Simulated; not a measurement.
Geometry (Å), basis 6-31G:
```xyz
10

C     -1.84174     0.19127     0.26055
C     -0.57058    -0.05574    -0.20512
O     -0.15854    -0.51512    -1.28793
O      0.44049     0.29760     0.77448
C      1.75684     0.05942     0.35601
H     -2.68721    -0.02858    -0.37572
H     -2.00548     0.60005     1.24729
H      2.01881     0.62140    -0.54858
H      2.40703     0.37680     1.17848
H      1.94415    -0.99921     0.13743
```

Output of a run of the program:

```
WARN dft: RAYON_NUM_THREADS=4 ignored (pool sized by the plan → 4); use --threads N
Functional definition: HF
integrals: 0.03 GiB planned
691 factors; integrals over basis functions are off by at most 2.5e-4 eV
mean field: 0.16 GiB planned
mean field evaluation 1: about -7237.2268 eV, gradient 3.5e1 eV
mean field evaluation 2: about -7237.2424 eV, gradient 3.5e1 eV
mean field evaluation 4: about -7240.3979 eV, gradient 3.9e0 eV
mean field evaluation 8: about -7240.4375 eV, gradient 3.1e-4 eV
mean field evaluation 16: about -7240.3800 eV, gradient 3.9e0 eV
mean field -7240.43750000 eV, -266.0811703801 hartree, gradient 1.7e-6 eV, S^2 0.000000; 0 other end points of the search recorded, 0 dependent functions left out
5 core orbitals not correlated
reference -7240.43750000 eV, -266.0811703801 hartree; 15, 15 occupied and 35, 35 virtual orbitals, 691 factors
second order -13.95562746 eV of doubles, -0.00000000 eV of singles
coupled cluster: 0.13 GiB planned
cycle   1  -14.05652901 eV  change   -1.0e-1 eV  update   1.1e-1
cycle   2  -14.54227665 eV  change   -4.9e-1 eV  update   3.7e-2
cycle   3  -14.70506633 eV  change   -1.6e-1 eV  update   1.9e-2
cycle   4  -14.71057432 eV  change   -5.5e-3 eV  update   4.5e-3
cycle   5  -14.70794577 eV  change    2.6e-3 eV  update   1.7e-3
cycle   6  -14.70770198 eV  change    2.4e-4 eV  update   5.7e-4
cycle   7  -14.70735777 eV  change    3.4e-4 eV  update   2.4e-4
cycle   8  -14.70731126 eV  change    4.7e-5 eV  update   8.6e-5
cycle   9  -14.70737684 eV  change   -6.6e-5 eV  update   3.3e-5
cycle  10  -14.70738369 eV  change   -6.9e-6 eV  update   1.1e-5
perturbative correction -0.42805224 eV, -0.0157306295 hartree
Total energy: -7255.57293593 eV, -266.6373873914 hartree
```

Write an input that produces this run.

Several could match; the one computed here: 
Input:
```yaml
crystal:
  periodic: [false, false, false]
  atoms:
    - {symbol: C, position_ang: [-1.84173602, 0.19127436, 0.26055161]}
    - {symbol: C, position_ang: [-0.57057875, -0.05573798, -0.20511754]}
    - {symbol: O, position_ang: [-0.15854349, -0.51511608, -1.28792514]}
    - {symbol: O, position_ang: [0.44048812, 0.29759670, 0.77448175]}
    - {symbol: C, position_ang: [1.75683890, 0.05941509, 0.35600919]}
    - {symbol: H, position_ang: [-2.68720820, -0.02857798, -0.37572306]}
    - {symbol: H, position_ang: [-2.00547624, 0.60004509, 1.24728526]}
    - {symbol: H, position_ang: [2.01880587, 0.62139861, -0.54858275]}
    - {symbol: H, position_ang: [2.40702618, 0.37679533, 1.17848113]}
    - {symbol: H, position_ang: [1.94415070, -0.99921474, 0.13742706]}
basis:
  gaussian:
    orbitals: 6-31G
total_charge: -1
magnetization: {spin_polarized: false}
correlation: {method: ccsd_t, electrons: outside_noble_gas}
```
